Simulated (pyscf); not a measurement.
PySCF, gas phase, ωB97X-D3(BJ)/def2-SVP geometries. Correlated levels are frozen-core, on RHF or UHF. ΔMP2 is the change of the MP2 total energy from the triple- to the quadruple-zeta basis.

Problem. What is the homolytic dissociation enthalpy (298 K, CCSD(T)/def2-TZVPP + ΔMP2(QZVPP)) of the Ge–Si bond of `[OH][SiH2][GeH3]`, to HO–SiH₂• + GeH₃•?

Solution. Ge–Si to HO–SiH₂• + GeH₃•: 74.0 kcal/mol. HO–SiH₂–GeH₃ lies 6.7 kcal/mol over its isomer H₃Si–O–GeH₃ (electronic energy, ωB97M-D3(BJ)/def2-TZVP). Other isomers of HO–SiH₂• were not searched in full and may lie lower. The CCSD(T) − MP2 part came from the unnamed code, without density fitting, on the same reference. The frozen core leaves the outer d or s,p core shells of the metals and heavy elements correlated in the MP2 and CC values, and def2-TZVPP describes them poorly, which can shift differences by a few kcal/mol. Elements up to Kr have no core potential and no relativistic terms here.
